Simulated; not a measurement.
Consider the redistribution: `C#CBF` + `SB[SiH2][SeH]` → `C#CB[SiH2][SeH]` + `FBS`.

Program: an electronic-structure code. Geometries: PBE0-D4/def2-TZVP. ΔE: electronic, gas phase. CCSD(T)/CBS adds triple-zeta CCSD(T) − MP2 to the extrapolated MP2 energy (def2 sets, frozen cores). This one scheme is used for every species. Functionals use def2-TZVPP. For Se outer-core shells are correlated without core-valence functions, which leaves a few kJ/mol of doubt a bond. Scalar relativity is left out up to krypton. Each species was taken in one conformer, which may not be the lowest. Close contacts that the SMILES don't draw, and that count in the energies: Se···B 2.28 Å in `C#CB[SiH2][SeH]`.

| species | BHLYP-D4 energy (Eh) |
| --- | --- |
| `C#CBF` | -202.08619 |
| `SB[SiH2][SeH]` | -3117.14640 |
| `C#CB[SiH2][SeH]` | -2795.03698 |
| `FBS` | -524.18608 |

Q: Work out ΔE.

A: ΔE = (-2795.03698) + (-524.18608) − (-202.08619) − (-3117.14640) = 0.00953 Eh = +25.0 kJ/mol. CCSD(T)/CBS gives +13.0 kJ/mol.

Largest T1 diagnostic among the species: 0.015.

In def2-TZVPP, CCSD(T) changes the Hartree–Fock value by −44.6 kJ/mol (the triples alone add −7.0 kJ/mol) and MP2 changes it by −54.8 kJ/mol. From PBE to PBE0 (25 % exact exchange), in def2-TZVPP and without D4, ΔE moves by +6.9 kJ/mol. Leaving LDA and LC-ωPBE aside and taking each functional with its dispersion term where it has one, the values, not all of them listed here, spread over 32.7 kJ/mol, from PBE-D4 to BHLYP-D4. LDA lies −16.6 kJ/mol from PBE without D4.

Wall-clock times of runs on species here (5 to 10 atoms): PBE-D4/def2-TZVPP single point (4 runs), 0.7 to 3.2 s each; BHLYP-D4/def2-TZVPP single point (4 runs), 0.7 to 4.4 s each; PBE0-D4/def2-TZVP relaxation (4 runs), 3.8 to 45 s each; PBE0-D4/def2-TZVP vibrational analysis (4 runs), 15 s to 3.3 min each. They ran on 2 to 4 threads of Arm Neoverse V1 or Intel Xeon Platinum 8375C (where recorded). Some hosts were shared, and the program was a development build.
